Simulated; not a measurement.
## What each rung costs, and what it gives

Saddle point of CH$_{5}$AlClN, closed shell (CH₅AlClN ([CH3][Al]([NH2])[Cl]) → CH₂AlCl ([CH2][Al][Cl]) + NH₃ (still joined by a long Al–N bond); bonds formed: N2–H4; bonds broken: C3–H4; bonds weakened to dative contacts: Al1–N2), PBE0-D4/def2-TZVP structure:

Al1  (-0.942, 0.249, 0.272)
N2  (0.553, 0.822, -0.811)
C3  (0.031, -1.264, 0.698)
H4  (0.876, -0.153, -0.119)
Cl5  (-2.314, 1.740, 0.815)
H6  (0.584, 0.746, -1.820)
H7  (1.086, 1.636, -0.531)
H8  (-0.031, -1.812, 1.636)
H9  (0.157, -1.963, -0.138)
(Å)

Barriers are electronic and count from the start structure reached by relaxing down the imaginary mode.

Program: an electronic-structure code. Basis: as named in each row. Cores are frozen in the correlated methods. B3LYP uses VWN-RPA correlation. Extrapolation: Hartree–Fock as exp(−7.88 √X), correlation as X^−2.97.

Times are rough, for one single point on 4 threads of a shared host (Arm Neoverse V1).

The estimate by CCSD(T) at an estimated basis limit (MP2 extrapolated from triple and quadruple zeta, plus CCSD(T) − MP2 in triple zeta) is 75.18 kcal/mol.

| method | basis | time (s) | barrier (kcal/mol) | method less estimate |
| --- | --- | --- | --- | --- |
| HF | STO-3G | under 1 | 126.02 | 50.84 |
| PBE-D4 | STO-3G | under 1 | 85.49 | 10.30 |
| SPW92 | def2-SVP | under 1 | 60.23 | -14.95 |
| B3LYP-D4 | 6-31G | under 1 | 74.05 | -1.13 |
| PBE-D4 | def2-SVP | under 1 | 64.72 | -10.47 |
| PBE0-D4 | def2-SVP | under 1 | 70.34 | -4.85 |
| SPW92 | def2-TZVPP | under 1 | 61.82 | -13.37 |
| BLYP-D4 | def2-TZVPP | 1 | 69.52 | -5.66 |
| PBE-D4 | def2-TZVPP | 2 | 66.16 | -9.03 |
| CCSD(T) | def2-SVP | 2 | 75.31 | 0.12 |
| BHLYP-D4 | def2-TZVPP | 2 | 79.57 | 4.39 |
| B3LYP-D4 | def2-TZVPP | 2 | 73.55 | -1.63 |
| CAM-B3LYP-D4 | def2-TZVPP | 2 | 76.13 | 0.94 |
| PBE0-D4 | def2-TZVPP | 2 | 71.35 | -3.83 |
| r2SCAN-D4 | def2-TZVPP | 3 | 70.95 | -4.23 |
| r2SCAN0-D4 | def2-TZVPP | 4 | 74.23 | -0.96 |
| B2PLYP | def2-TZVPP | 4 | 74.59 | -0.59 |
| wB97M-V | def2-SVP | 4 | 73.31 | -1.88 |
| PBE-QIDH | def2-TZVPP | 4 | 74.88 | -0.30 |
| RPA on PBE | def2-TZVPP | 4 | 73.59 | -1.60 |
| wB97X-V | def2-TZVPP | 6 | 76.67 | 1.49 |
| B97M-V | def2-TZVPP | 6 | 74.02 | -1.16 |
| wB97M-V | def2-TZVPP | 6 | 74.76 | -0.43 |
| MP2 | def2-QZVPP | 13 | 74.57 | -0.61 |
| CCSD(T) | def2-TZVPP | 47 | 74.91 | -0.27 |

All methods are single points on the PBE0-D4 structures.

No T1 diagnostic of these runs exceeds 0.014.

Labels in which every atom is bracketed show which atoms are joined, not bond orders.
